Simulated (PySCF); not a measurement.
## Magnetisability: `FC(F)/C=C/[C@@H]1CO1`, C5H6F2O

Molfile (atoms numbered from 1):
```
C5H6F2O
     RDKit          3D

 14 14  0  0  0  0  0  0  0  0999 V2000
    2.6433    0.5407   -1.1947 F   0  0  0  0  0  0  0  0  0  0  0  0
    2.3529   -0.0124    0.0066 C   0  0  0  0  0  0  0  0  0  0  0  0
    2.7884    0.8728    0.9448 F   0  0  0  0  0  0  0  0  0  0  0  0
    0.8903   -0.2785    0.1739 C   0  0  0  0  0  0  0  0  0  0  0  0
   -0.0149   -0.0652   -0.7692 C   0  0  0  0  0  0  0  0  0  0  0  0
   -1.4586   -0.3204   -0.5777 C   0  0  2  0  0  0  0  0  0  0  0  0
   -2.2170    0.3991    0.4605 C   0  0  0  0  0  0  0  0  0  0  0  0
   -1.8767   -0.9444    0.6011 O   0  0  0  0  0  0  0  0  0  0  0  0
    2.9672   -0.9236    0.1126 H   0  0  0  0  0  0  0  0  0  0  0  0
    0.6136   -0.6617    1.1455 H   0  0  0  0  0  0  0  0  0  0  0  0
    0.2667    0.3111   -1.7422 H   0  0  0  0  0  0  0  0  0  0  0  0
   -1.9976   -0.6201   -1.4736 H   0  0  0  0  0  0  0  0  0  0  0  0
   -3.2689    0.6106    0.3038 H   0  0  0  0  0  0  0  0  0  0  0  0
   -1.6894    1.0915    1.1066 H   0  0  0  0  0  0  0  0  0  0  0  0
  1  2  1  0
  2  3  1  0
  2  4  1  0
  4  5  2  0
  5  6  1  0
  6  7  1  0
  7  8  1  0
  8  6  1  0
  2  9  1  0
  4 10  1  0
  5 11  1  0
  6 12  1  6
  7 13  1  0
  7 14  1  0
M  END
```

Method used: PySCF, GIAO PBE0/pcSseg-1 magnetisability, rotational g tensor and spin-rotation constants, non-relativistic, gas phase. Geometry: GFN2-xTB.

Task: What are the magnetisability and the molar susceptibility?

Result: Isotropic -1084 × 10⁻³⁰ J/T², or -65.3 × 10⁻⁶ cm³/mol; principal values -1204, -1091, -955 × 10⁻³⁰ J/T², anisotropy 216 × 10⁻³⁰ J/T² (root of half the summed squared differences of the principal values). The susceptibility is in cgs units.

Task: Split it along the inertial axes a, b, c into diamagnetic and paramagnetic parts about the centre of mass, with the quadrupole moment.

Result: 
| axis | χ (10⁻⁶ cm³/mol) | diamagnetic (10⁻⁶ cm³/mol) | paramagnetic (10⁻⁶ cm³/mol) | summed x² of all electrons (Å²) | quadrupole Θ (D Å) |
| --- | --- | --- | --- | --- | --- |
| a | -66.5 | -308.7 | 242.2 | 272.2 | -2.95 |
| b | -61.1 | -1262.0 | 1201.0 | 47.5 | +1.59 |
| c | -68.2 | -1356.5 | 1288.3 | 25.3 | +1.36 |

Anisotropies 2χaa − χbb − χcc = -3.7 and 2χbb − χaa − χcc = +12.5 × 10⁻⁶ cm³/mol. Θ is traceless in Buckingham's convention.

Task: And the rotational g tensor?

Result: 
```
axis  rotational constant (GHz)        g  nuclear part  electronic part
   a                     5.2385  -0.0325        0.5635          -0.5960
   b                     0.9507  -0.0095        0.5269          -0.5364
   c                     0.8767  -0.0058        0.5248          -0.5306
```
Asymmetric top; isotopes 12C, 19F, 1H, 16O; no vibrational averaging.

Run time: the PySCF run behind this (14 atoms in its input) needed 22 s on one thread of Arm Neoverse V1, with a peak memory of 0.75 GiB. The host was shared with other jobs, which can slow a run.
